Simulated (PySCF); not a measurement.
**Electron correlation in Sb (antimony, neutral)**

[Kr] 4d10 5s2 5p2 6s1, high-spin 4P determinant (an excited configuration). Calculation: PySCF 2.14, in aug-cc-pwCVTZ-PP with ECP28MDF; scalar relativity through the core potential. Frozen: 4s2 4p6 4d10; 5 electrons correlated.

| level | correlation energy (mhartree) |
| --- | --- |
| CCSD | -70.83 |
| (T) | -2.53 |
| CCSD(T) | -73.36 |

Diagnostics: T1 = 0.015, D1 = 0.0417, largest double amplitude 0.084.

Q: Is a single reference adequate?

A: Mostly. T1 lies below 0.03, but a double amplitude of this size points to a near-degeneracy that CCSD handles and MP2 describes poorly.
